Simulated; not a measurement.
Born–Oppenheimer molecular dynamics of CH$_{2}$AlFO (6 atoms, charge 0, multiplicity 1). It starts at the highest image of a converged band. Of that band: The profile has 2 maxima (images 1, 6) with wells between them (image 4): this band takes more than one step, which may be the mechanism or a detour left from its start path. Neighbouring images differ by up to 1.9 eV, so the band resolves the path poorly. A vibrational analysis at the climbing image gives one clearly imaginary mode, 336i cm⁻¹: a first-order saddle point.

Level of theory: RKS BLYP-D4/STO-3G.

```json
{"ensemble": "NVE (velocity Verlet)", "time step": "0.5 fs", "steps asked": "200", "starting velocities drawn for": "100 K", "seed": "6870"}
```

First frame:

```xyz
6
Properties=species:S:1:pos:R:3
F 0.892 -1.283 1.419
C 0.818 -0.663 0.178
O -0.411 -0.760 -0.445
Al -0.488 1.054 -0.828
H 1.223 0.486 0.061
H -1.992 1.101 -0.432
```

Question: How far do the bonds stretch over the last three quarters of this one trajectory? (Pairs bonded in most of those frames.)

Answer: 
```csv
bond,mean (Å),spread (Å),shortest,longest
F1–C2,1.384,0.011,1.37,1.41
C2–O3,1.354,0.020,1.32,1.39
C2–H5,1.146,0.027,1.10,1.22
O3–Al4,1.920,0.042,1.86,1.98
Al4–H6,1.576,0.027,1.53,1.62
```

Mean temperature of the second half: 151 K. The conserved energy stayed within 0.04 meV per atom of its start (net change 0.035 meV per atom), so the integration is sound. The kinetic energy rose, since the run started high on the potential surface and went downhill. A run of 0.1 ps of so small a system gives no equilibrium averages. The orbitals stay closed-shell, which can raise the energy where a bond breaks towards radicals; this wasn't checked here. Limits of this set-up: minimal basis.

The run took 6.9 min on 1 thread of Arm Neoverse N1 (shared host), peak memory 0.082 GiB.
